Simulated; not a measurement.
The numbers below are computed, except where a source is named.
The berkelium ion Bk16+, 81 electrons, occupied as [Hg] 5f1 (the NIST ground configuration). Level of theory: scalar-relativistic Kohn-Sham, BLYP, spin-polarised, spherical densities, finite nucleus; open shells are filled with parallel spins first (spin-orbit coupling, left out, can overturn this in heavy ions); Fermi nuclear charge, rms radius 5.82 fm (estimated from 0.836 A^(1/3) + 0.57 fm) (a radial shooting solver on a logarithmic mesh with Libxc functionals).

Radial electron density D(r) = 4 pi r^2 rho(r):

r (bohr)   D(r) (e/bohr)   spin D(r)
0.0006843          18.14  -0.0000191
0.0007903          21.82  -0.0000230
0.0009127          26.16  -0.0000274
0.001046           30.93  -0.0000323
0.001208           36.76  -0.0000381
0.001395           43.45  -0.0000449
0.001611           51.06  -0.0000524
0.001845           59.10  -0.0000604
0.002131           68.47  -0.0000697
0.002461           78.61  -0.0000798
0.00282            88.73  -0.0000901
0.003256           99.74   -0.000102
0.003761           110.6   -0.000115
0.004309           120.3   -0.000128
0.004976           129.4   -0.000145
0.005747           136.5   -0.000167
0.006637           141.1   -0.000196
0.007604           142.7   -0.000235
0.008781           141.4   -0.000295
0.01014            137.5   -0.000383
0.01162            132.4   -0.000502
0.01342            127.1   -0.000674
0.0155             124.4   -0.000899
0.01775            126.0    -0.00116
0.0205             133.8    -0.00146
0.02368            147.6    -0.00175
0.02735            165.2    -0.00197
0.03133            181.2    -0.00203
0.03618            192.2    -0.00187
0.04179            192.8    -0.00137
0.04788            183.5   -0.000398
0.05529            168.1     0.00167
0.06386            155.9     0.00612
0.07316            154.9      0.0150
0.08449            166.3      0.0339
0.09758            182.2      0.0687
0.1127             188.0       0.126
0.1291             175.8       0.201
0.1491             148.7       0.297
0.1722             124.3       0.388
0.1973             118.1       0.441
0.2278             128.3       0.429
0.2631             138.4       0.332
0.3015             131.4       0.183
0.3482             105.4      0.0352
0.4021             74.55    -0.00165
0.4643             54.12       0.159
0.532              46.76       0.501
0.6144             43.92       0.964
0.7096             38.40        1.34
0.8129             29.52        1.46
0.9388             19.28        1.30
1.084              11.03       0.936
1.242              5.780       0.558
1.435              2.486       0.255
1.657             0.8537      0.0885
1.913             0.2188      0.0226
2.192            0.04343     0.00452
2.532           0.005049    0.000546
2.924          0.0003459   0.0000406

D(r) has 4 maxima, at r = 0.00766, 0.0392, 0.110, 0.270 bohr, and minima at 0.0159, 0.0692, 0.193 bohr, inside which lie 1.83, 10.78, 30.13 electrons.

The run behind this took 0.34 s of wall time on one thread (processor not recorded).
